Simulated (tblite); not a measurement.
Compound: C5H12O2Si2.
Cartesian coordinates in Å at the GFN2-xTB level; atoms count from 1:
```xyz
21
C5H12O2Si2 angstrom
C     -0.8554    2.9870   -0.7883
C     -1.3244    2.0633   -0.1879
C     -1.8623    0.9395    0.5318
Si    -0.9330   -0.6623    0.1102
O     -1.4928   -1.7041    1.2165
C     -1.0431   -3.0060    1.4562
O      0.6704   -0.4939    0.2761
Si     2.0491    0.3527    0.0749
C      2.1848    0.9280   -1.7249
H     -0.4657    3.8124   -1.3045
H     -1.7940    1.1422    1.6030
H     -2.9200    0.8351    0.2868
H     -1.1459   -1.1202   -1.2629
H      0.0472   -3.0399    1.4851
H     -1.4448   -3.3292    2.4170
H     -1.3963   -3.6785    0.6713
H      2.0191    1.4841    1.0038
H      3.0746   -0.6337    0.4300
H      3.0853    1.5111   -1.8910
H      2.2069    0.0841   -2.4099
H      1.3313    1.5452   -1.9937
```

All values are computed: GFN2-xTB (tblite) harmonic vibrations without scaling, gas phase. This tight-binding method is rough: wavenumbers can miss measured ones by several per cent, in bad cases by 10 to 20. Modes of hydrogen on silicon can be 10 to 20 % off. One conformer, not necessarily the lowest.

Harmonic wavenumbers (cm⁻¹): 26.8, 40.6, 51.1, 55.5, 77.9, 98.8, 100.4, 132.1, 147.0, 197.9, 214.3, 275.2, 290.3, 300.3, 387.5, 472.4, 553.4, 620.4, 623.6, 629.8, 679.6, 703.5, 709.8, 758.4, 761.2, 771.2, 790.1, 797.4, 823.2, 854.6, 1019.9, 1061.9, 1107.3, 1131.2, 1133.4, 1155.2, 1211.1, 1369.1, 1410.4, 1429.3, 1478.1, 1483.2, 1484.8, 1486.6, 2211.7, 2238.9, 2255.3, 2292.5, 2953.8, 2957.5, 2971.5, 2979.9, 2989.0, 3029.8, 3032.8, 3049.9, 3397.9.

A = 1379, B = 865.6, C = 580.8 MHz; mass 160.038 u (most abundant isotopes); point group C1, symmetry number 1.

Problem. What is the zero-point energy?

Solution. Half the sum of the wavenumbers: 33633 cm⁻¹ = 96.16 kcal/mol.

Problem. Entropy at 350 K, 1 bar (ideal gas, RRHO, classical rotation)?

Solution. Translation 41.94, rotation 31.00, vibration 59.54: S = 132.5 cal/(mol K).

Problem. And Cp and H(350 K) − H(0)?

Solution. Cp = 56.31 cal/(mol K), of which vibrations give 48.36 (their classical limit is 57 R = 113.3); H(350 K) − H(0) = 12.48 kcal/mol without the zero-point energy, 9.70 from vibrations.

Problem. How do the functions run with temperature in this model?

Solution. 
| T (K) | S (cal/(mol K)) | Cp (cal/(mol K)) | H − H(0) (kcal/mol) | G − H(0) (kcal/mol) | ln q(vib) |
| --- | --- | --- | --- | --- | --- |
| 150 | 95.5 | 33.7 | 3.43 | -10.89 | 7.22 |
| 250 | 115.4 | 45.4 | 7.38 | -21.47 | 11.86 |
| 298.15 | 123.9 | 50.9 | 9.70 | -27.23 | 13.90 |
| 400 | 140.3 | 61.1 | 15.42 | -40.70 | 17.97 |
| 600 | 168.1 | 76.0 | 29.23 | -71.63 | 25.22 |
| 900 | 201.9 | 90.5 | 54.37 | -127.32 | 34.71 |

q(vib) and H(0) count from the zero-point level.

Problem. What must be added to the electronic energy to get the Gibbs energy at 350 K and 1 bar?

Solution. ZPE + [H(350 K) − H(0)] − T·S = 96.16 + 12.48 − 46.37 = 62.27 kcal/mol.

Hindered rotation and anharmonicity are outside this model. Other conformers, if any are populated, would add a mixing term that is left out. The structure is chiral; the term R ln 2 for an equal mix with its mirror image is left out.

The GFN2-xTB harmonic vibrations run behind this (21 atoms in its input) took 1.1 s on one thread of Arm Neoverse V1. The host was shared, so the time is rough.
